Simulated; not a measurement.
Es43+, configuration [Kr] 4d10 4f10.

Calculated with a radial shooting solver on a logarithmic mesh with Libxc functionals: non-relativistic Kohn-Sham, PBEsol, spin-polarised, spherical densities, point nucleus; open shells are filled with parallel spins first (spin-orbit coupling, left out, can overturn this in heavy ions); relativity is left out, which matters for an element this heavy.

Energy parts (hartree):
part                       energy
total                 -29494.2512
kinetic                29490.3196
electron-nucleus      -66345.1946
Hartree                 7777.7502
exchange-correlation    -417.1264

Orbitals (lengths in bohr, moments of r in powers of bohr):
| orbital | occ. | eigenvalue (hartree) | <r> |
|---|---|---|---|
| 1s down | 1 | -4360.029 | 0.01527 |
| 1s up | 1 | -4360.029 | 0.01527 |
| 2s up | 1 | -817.9826 | 0.06371 |
| 2s down | 1 | -817.9570 | 0.06370 |
| 2p up | 3 | -795.4069 | 0.05367 |
| 2p down | 3 | -795.3917 | 0.05366 |
| 3s up | 1 | -255.2142 | 0.1571 |
| 3s down | 1 | -254.9003 | 0.1570 |
| 3p up | 3 | -244.0686 | 0.1486 |
| 3p down | 3 | -243.7840 | 0.1486 |
| 3d up | 5 | -223.2900 | 0.1283 |
| 3d down | 5 | -223.0854 | 0.1283 |
| 4s up | 1 | -106.6242 | 0.3211 |
| 4s down | 1 | -106.3537 | 0.3214 |
| 4p up | 3 | -101.3363 | 0.3178 |
| 4p down | 3 | -101.0621 | 0.3181 |
| 4d up | 5 | -91.54471 | 0.3078 |
| 4d down | 5 | -91.25397 | 0.3083 |
| 4f up | 7 | -78.25423 | 0.2831 |
| 4f down | 3 | -77.90223 | 0.2836 |
| 5s up | 0 | -58.10960 | 0.5683 |
| 5s down | 0 | -58.00009 | 0.5691 |
| 5p up | 0 | -55.61265 | 0.5728 |
| 5p down | 0 | -55.50378 | 0.5737 |

The highest occupied level is 4f down at -2119.8 eV. Spin moment in Bohr magnetons: 4.

The run behind this took 0.12 s of wall time on one thread (processor not recorded).
